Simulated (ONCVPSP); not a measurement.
No (Z = 102): variants of one ONCV potential

Base potential:

- Element: No (Z = 102)
- Generator: ONCVPSP 4.0.1
- Type: optimised norm-conserving Vanderbilt (ONCV)
- Functional: LDA (Perdew-Wang 92)
- Relativity: scalar-relativistic
- Frozen core: [Xe] 4f14 5d10
- Valence charge: 24
- Reference configuration: 5f14 6s2 6p6 7s2
- Partial waves: 6s+7s: rc 2.15 bohr, ncon 5, nbas 8, qcut 4.2 1/bohr, 2 projectors; 6p: rc 2.15 bohr, ncon 4, nbas 7, qcut 5.2 1/bohr, 2 projectors, debl 0.6 Ha; d scattering state at 0.08 Ha: rc 2.20 bohr, ncon 4, nbas 8, qcut 4.3 1/bohr, 2 projectors, debl 3.7 Ha; 5f: rc 1.15 bohr, ncon 4, nbas 8, qcut 13.1 1/bohr, 2 projectors, debl 3.2 Ha
- Local potential: polynomial inside 0.80 bohr (lpopt 3, dvloc0 2 Ha)
- Core correction: none

In the p channel the program set the typed energies aside and used -0.950, 0.250 Ha. In the d channel the program set the typed energies aside and used 0.050, 3.750 Ha.

Cutoffs, loose and tight: the cutoffs (Ha) at which the residual kinetic energy of the hardest occupied pseudo-wave falls to 1 and 0.1 mHa per electron. They do not see the model core or the augmentation charge, which bear on the density cutoff. Test errors are all-electron minus pseudo excitation energies from the reference, over the configurations 5f14 6s2 6p6 7s1; 5f14 6s2 6p6 7s0; 5f13 6s2 6p6 7s0; 5f14 6s2 6p6 7s0 7p2. A dash means not determined; rows that change the core or the reference have their own tests.

A true bound ghost makes a file unfit for plane-wave use even where its test errors are small: the radial tests pick states by their node count and pass the ghost by.

| change | outcome | cutoff, loose | cutoff, tight | bound ghosts | GHOST(+) flags above zero | largest test error (meV) |
| --- | --- | --- | --- | --- | --- | --- |
| base | generated, projector energies reset by the program | 75 Ha | 84 Ha | s, p | d, f | +43 |
| p: nproj 3 | generated, projector energies reset by the program | 75 Ha | 84 Ha | s, p | p, d, f | +43 |
| reference 5f14 6s2 6p6 7s1 | generated, projector energies reset by the program | 75 Ha | 84 Ha | s, p | d, f | +56 |
| f: rc 1.42 | generated, projector energies reset by the program | 65 Ha | 72 Ha | s, p, f | d | -209 |
| local potential polynomial inside 0.80 bohr (lpopt 3, dvloc0 7.5 Ha) | generated, projector energies reset by the program | 75 Ha | 84 Ha | s, p | d | +39 |
| f: qcut 15.8 | generated, projector energies reset by the program | 90 Ha | 102 Ha | s, p | d | +42 |
| s: rc 2.32 | generated, projector energies reset by the program | 75 Ha | 84 Ha | s, p | d, f | +41 |

What comes out with this change to the base: s: qcut 2.7; p: qcut 3.3; d: qcut 2.8; f: qcut 8.4?

outcome: generated, projector energies reset by the program; cutoff, loose: 209 Ha; cutoff, tight: 275 Ha; bound ghosts: s, p, f; GHOST(+) flags above zero: d; largest test error (meV): 4 of 4 tests not solved or not reliable.

Time and hardware: 8 timed runs behind this took 3.8 to 5.2 s of wall time each (median 4.9 s), on one thread (processor not recorded).
